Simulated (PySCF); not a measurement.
CH6O2Si2. Atoms are numbered in the order given.

```xyz
11

O      1.0724    -0.0158    -1.5213
C      1.8075     0.1131    -0.5805
O      1.4343     0.1662     0.6890
Si    -0.2082     0.0554     1.2233
Si    -1.7141    -0.1706    -0.5568
H      2.9099     0.2047    -0.6723
H     -0.4342     1.2985     2.0150
H     -0.2310    -1.1142     2.1481
H     -1.4825    -1.4403    -1.3006
H     -1.6722     1.0195    -1.4517
H     -3.0762    -0.2370     0.0712
```
Charge 0, spin multiplicity 1.

Geometry: PBE0-D3(BJ)/def2-SVP. The structure was generated by enumeration, and PubChem lists no compound with its InChIKey, so it may never have been made. Other conformers were not sampled.

Computed with PBE/def2-TZVP in PySCF.

ESP charges are fitted to the potential on shells at 1.4 to 2.0 van der Waals radii. Atomic charges (e):

```csv
atom,meta-Löwdin,ESP fit,IAO,Mulliken,Löwdin
O1,-0.41,-0.46,-0.42,-0.26,0.14
C2,0.39,[?],0.38,0.19,-0.50
O3,-0.50,[?],-0.53,-0.25,0.16
Si4,0.55,0.41,0.64,0.26,0.13
Si5,0.18,0.01,0.26,0.02,0.07
H6,0.10,0.03,0.13,0.10,0.12
H7,-0.07,[?],-0.10,-0.01,-0.02
H8,-0.07,[?],-0.10,-0.01,-0.02
H9,-0.05,[?],-0.07,0.00,-0.02
H10,-0.05,[?],-0.08,0.00,-0.02
H11,-0.08,[?],-0.11,-0.03,-0.03
```

Q: Some entries are withheld; supply them. (Estimate from the structure and the level; the computed values follow.)

A: 
- C2, ESP fit: 0.57
- O3, ESP fit: -0.40
- H7, ESP fit: -0.07
- H8, ESP fit: -0.06
- H9, ESP fit: 0.02
- H10, ESP fit: 0.01
- H11, ESP fit: -0.05

Computed Mayer and Wiberg (Löwdin basis) orders of the bonds:
```json
[
 {"bond": "O1–C2", "Mayer": "2.01", "Wiberg": "2.74"},
 {"bond": "C2–O3", "Mayer": "1.21", "Wiberg": "1.85"},
 {"bond": "O3–Si4", "Mayer": "0.97", "Wiberg": "1.30"},
 {"bond": "Si4–Si5", "Mayer": "0.97", "Wiberg": "1.16"},
 {"bond": "C2–H6", "Mayer": "0.93", "Wiberg": "0.87"},
 {"bond": "Si4–H7", "Mayer": "0.93", "Wiberg": "0.93"},
 {"bond": "Si4–H8", "Mayer": "0.93", "Wiberg": "0.93"},
 {"bond": "Si5–H9", "Mayer": "0.94", "Wiberg": "0.96"},
 {"bond": "Si5–H10", "Mayer": "0.94", "Wiberg": "0.96"},
 {"bond": "Si5–H11", "Mayer": "0.92", "Wiberg": "0.95"}
]
```
